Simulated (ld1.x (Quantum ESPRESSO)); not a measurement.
**PBEsol TM semilocal dataset for radium, scalar-relativistic all-electron reference.**

radium, norm-conserving Troullier–Martins (semilocal form), made with ld1.x (Quantum ESPRESSO) 7.5 (PBEsol, scalar-relativistic). Core [Xe] 4f14 5d10 6s2, reference 6p6 6d0 7s1.5 7p0 (charge +0.5). Waves: 7s (bound): rc 4.05 bohr; 6p (bound): rc 3.25 bohr; 6d (bound, empty): rc 3.90 bohr. Local part: the d channel. Core correction: Bessel-smoothed model core, default radius (core density twice the valence density).

All-electron outer shells of the reference configuration (PBEsol, scalar-relativistic, ld1.x):

```tsv
shell	level (eV)	outermost node (bohr)	outermost maximum (bohr)
6s	-37.75	0.86	1.51
6p	-19.30	0.98	1.84
7s	-5.45	1.99	3.95
6d	-3.63	1.22	2.92
7p	-2.74	2.53	5.33
```

Question: Does the generator finish with these settings?

Answer: Yes, a potential is produced.

Question: Estimate the cutoffs (Ry, on a coarse ladder) from which the occupation-weighted sum of valence levels, in a spherical-Bessel basis at the reference potential, stays within 10 and 1 mRy of its value at 400 Ry.

Answer: 8 Ry and 15 Ry.

Question: Which valence shell sets the plane-wave cutoff?

Answer: 6p: its level needs 8 Ry to come within 1 mRy, against 6 Ry for 7s.

Its largest configuration-test error is -6.5 meV (6p6 6d1 7s1 7p0). 2 of 7 tests not solved or not reliable. Not counted: 6p6 6d0 7s0 7p1 (solver errors, printed error -1.7 eV); 6p6 6d0 7s1 7p1 (pseudo-atom not self-consistent, printed error -9.3 eV).

The calculation behind this needed 3.5 s of wall time on one thread (processor not recorded).
